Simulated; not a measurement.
Mc, 115 electrons, occupied as [Rn] 5f14 6d10 7s2 7p3 (a chosen configuration; the ground configuration is not known).

Method: scalar-relativistic Kohn-Sham, PBE, spin-polarised, spherical densities, point nucleus; open shells are filled with parallel spins first (spin-orbit coupling, left out, can overturn this in heavy ions); hard spherical wall at 1.5 bohr; computed with a radial shooting solver on a logarithmic mesh with Libxc functionals.

Energy parts (hartree):
| part | energy |
|---|---|
| total | -50546.6998 |
| kinetic | 71152.3791 |
| electron-nucleus | -139532.4707 |
| Hartree | 18571.6862 |
| exchange-correlation | -738.2944 |

Orbitals (lengths in bohr, moments of r in powers of bohr; <r^-3> diverges for s and p1/2; r(90%) holds 90 % of the orbital's charge):
| orbital | occ. | eigenvalue (hartree) | <r> | <r^-3> | r(90%) | <r^4> |
|---|---|---|---|---|---|---|
| 1s up | 1 | -7678.695 | 0.009176 | - | 0.0177 | 5.028e-08 |
| 1s down | 1 | -7678.669 | 0.009176 | - | 0.0177 | 5.028e-08 |
| 2s up | 1 | -1579.506 | 0.03870 | - | 0.0616 | 6.002e-06 |
| 2s down | 1 | -1579.490 | 0.03870 | - | 0.0616 | 6.002e-06 |
| 2p up | 3 | -1145.248 | 0.04014 | 132900 | 0.0662 | 8.062e-06 |
| 2p down | 3 | -1145.228 | 0.04014 | 132900 | 0.0662 | 8.062e-06 |
| 3s up | 1 | -419.8449 | 0.1018 | - | 0.151 | 0.0002173 |
| 3s down | 1 | -419.8273 | 0.1018 | - | 0.151 | 0.0002173 |
| 3p up | 3 | -304.8473 | 0.1132 | 35390 | 0.170 | 0.0003496 |
| 3p down | 3 | -304.8301 | 0.1132 | 35390 | 0.170 | 0.0003496 |
| 3d up | 5 | -241.7765 | 0.1049 | 2956 | 0.162 | 0.0002858 |
| 3d down | 5 | -241.7598 | 0.1049 | 2956 | 0.162 | 0.0002858 |
| 4s up | 1 | -116.1785 | 0.2174 | - | 0.311 | 0.004073 |
| 4s down | 1 | -116.1551 | 0.2174 | - | 0.311 | 0.004072 |
| 4p up | 3 | -79.25166 | 0.2485 | 10350 | 0.358 | 0.007100 |
| 4p down | 3 | -79.22815 | 0.2485 | 10350 | 0.358 | 0.007097 |
| 4d up | 5 | -55.33364 | 0.2572 | 817.0 | 0.378 | 0.008719 |
| 4d down | 5 | -55.30879 | 0.2572 | 817.1 | 0.378 | 0.008715 |
| 4f up | 7 | -33.58780 | 0.2439 | 191.3 | 0.370 | 0.007879 |
| 4f down | 7 | -33.56394 | 0.2438 | 191.3 | 0.370 | 0.007874 |
| 5s up | 1 | -26.02107 | 0.4305 | - | 0.606 | 0.05976 |
| 5s down | 1 | -25.98022 | 0.4305 | - | 0.606 | 0.05976 |
| 5p up | 3 | -13.93707 | 0.5095 | 2911 | 0.723 | 0.1201 |
| 5p down | 3 | -13.90039 | 0.5094 | 2910 | 0.722 | 0.1199 |
| 5d up | 5 | -5.37958 | 0.5809 | 198.0 | 0.841 | 0.2113 |
| 5d down | 5 | -5.33909 | 0.5806 | 198.1 | 0.841 | 0.2109 |
| 6s up | 1 | -0.71955 | 0.8394 | - | 1.14 | 0.7474 |
| 6s down | 1 | -0.66284 | 0.8396 | - | 1.14 | 0.7474 |
| 5f up | 7 | 2.31967 | 0.6791 | 33.39 | 1.01 | 0.3969 |
| 5f down | 7 | 2.36591 | 0.6787 | 33.46 | 1.01 | 0.3959 |
| 6p up | 3 | 3.11108 | 0.9205 | 926.0 | 1.22 | 1.043 |
| 6p down | 3 | 3.16168 | 0.9201 | 923.6 | 1.22 | 1.041 |
| 6d up | 5 | 6.80664 | 0.9439 | 92.69 | 1.26 | 1.204 |
| 6d down | 5 | 6.85787 | 0.9430 | 92.71 | 1.26 | 1.199 |
| 6f up | 0 | 11.15905 | 0.9112 | 29.42 | 1.28 | 1.219 |
| 6f down | 0 | 11.21740 | 0.9099 | 29.50 | 1.28 | 1.213 |
| 7s up | 1 | 11.54557 | 0.9345 | - | 1.31 | 1.326 |
| 7s down | 1 | 11.64541 | 0.9327 | - | 1.30 | 1.320 |
| 7p up | 3 | 16.54287 | 0.9119 | 1552 | 1.32 | 1.289 |
| 7p down | 0 | 16.66245 | 0.9118 | 1554 | 1.32 | 1.289 |
| 7d up | 0 | 21.11383 | 0.8882 | 156.7 | 1.32 | 1.237 |
| 7d down | 0 | 21.22659 | 0.8894 | 156.1 | 1.32 | 1.241 |

The highest occupied level is 7p up at 450.15 eV. The configuration is held as typed, so some empty levels lie below it. Summed over all electrons, <r^2> = 37.54 bohr^2, which gives a Langevin (diamagnetic) susceptibility term of -29.7 x 10^-6 cm^3/mol. Spin moment in Bohr magnetons: 3.

The calculation behind this took 0.41 s (wall time) on one thread (processor not recorded).
